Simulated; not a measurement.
Exchange energies: the exact (Fock) value of the Kohn-Sham orbitals and density-functional approximations, in hartree. Species: Fr4+ [Hg] 6p3; Rf4+ [Rn] 5f14; Mo+ [Kr] 4d5; Pm60+ 1s1; Og [Rn] 5f14 6d10 7s2 7p6. Calculated with a radial shooting solver on a logarithmic mesh with Libxc functionals: non-relativistic Kohn-Sham, exchange-only B88, spin-polarised, spherical densities, point nucleus. Every spin shell is full or empty, so the densities are truly spherical. Functionals are evaluated on that one density, not self-consistently.

functional,Fr4+,Rf4+,Mo+,Pm60+,Og
exact,-393.245,-527.083,-119.646,-19.0578,-645.709
LDA,-378.66,-509.39,-113.42,-16.347,-624.91
PBE,-391.76,-525.42,-119.15,-18.659,-643.40
PBEsol,-386.25,-518.66,-116.78,-17.851,-635.58
revPBE,-392.08,-525.79,-119.34,-18.938,-643.78
RPBE,-392.21,-525.93,-119.42,-18.979,-643.94
PW86,-391.45,-524.66,-119.56,-18.989,-642.22
OPTX,-400.92,-538.79,-120.91,-18.942,-660.48
SOGGA,-386.23,-518.63,-116.76,-17.808,-635.54
G96,-394.94,-529.69,-120.06,-18.980,-648.59
EV93,-391.02,-524.17,-119.46,-19.762,-641.61
TPSS,-391.35,-524.59,-119.42,-19.058,-642.23
revTPSS,-389.58,-522.51,-118.62,-19.058,-639.90
SCAN,-393.30,-527.06,-119.91,-19.058,-645.15
MVS,-393.40,-527.30,-119.72,-19.058,-645.56

Timing: 5 timed runs behind this took 0.11 to 0.71 s of wall time each (median 0.62 s), on one thread (processor not recorded).
